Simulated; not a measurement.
Ra2.25+, 85.75 electrons, occupied as [Ar] 3d10 4s1.75 4p6 4d10 4f14 5s2 5p6 5d10 6s2 6p6 (fractional occupations, a model configuration). Calculated with a radial shooting solver on a logarithmic mesh with Libxc functionals: Dirac Kohn-Sham, PBEsol, spin-unpolarised, spherical densities, finite nucleus; Fermi nuclear charge, rms radius 5.7211 fm.

Normalised radial functions P(r) = r R(r) (large component), r in bohr:

```
   r/bohr * 5d3/2, o 6s1/2, + 6p3/2 (the largest magnitude, 1.17, reaches the edge; | marks zero, & curves that meet)
 0.002168                             & o
 0.002915                             & o
 0.003919                             &  o
 0.005311                             &  o
 0.007141                             *+ o
 0.009601                             *+o
  0.01291                             *o+
  0.01735                             o*+
  0.02333                           o | *+
  0.03137                         o   |  &
  0.04252                         o   |  + *
  0.05716                           o |+      *
  0.07685                           + | o       *
   0.1033                         +   |    o    *
   0.1389                         +   |    &
   0.1868                        *  o +
   0.2511                *    o       |    +
   0.3403                *        o   |    +
   0.4575                           + |*     o
   0.6151                    +        |           o     *
    0.827                      +      | o                        *
    1.112               o             |    +                 *
    1.495       o                     |            *  +
     2.01            o                |    *             +
    2.724                      o      |*           +
    3.662                           o *    +
    4.924                             &+
     6.62                             &
```

5d3/2: eigenvalue -89.454 eV, 2 radial nodes at r = 0.163, 0.453 bohr, <r> = 0.972 bohr, 90 % of the charge inside 1.42 bohr. 6s1/2: eigenvalue -50.457 eV, 5 radial nodes at r = 0.0167, 0.0679, 0.175, 0.387, 0.856 bohr, <r> = 1.66 bohr, 90 % of the charge inside 2.36 bohr. 6p3/2: eigenvalue -30.048 eV, 4 radial nodes at r = 0.0658, 0.185, 0.431, 1.00 bohr, <r> = 2.09 bohr, 90 % of the charge inside 3.01 bohr.

Time and hardware: the calculation behind this took 0.19 s of wall time on one thread (processor not recorded).
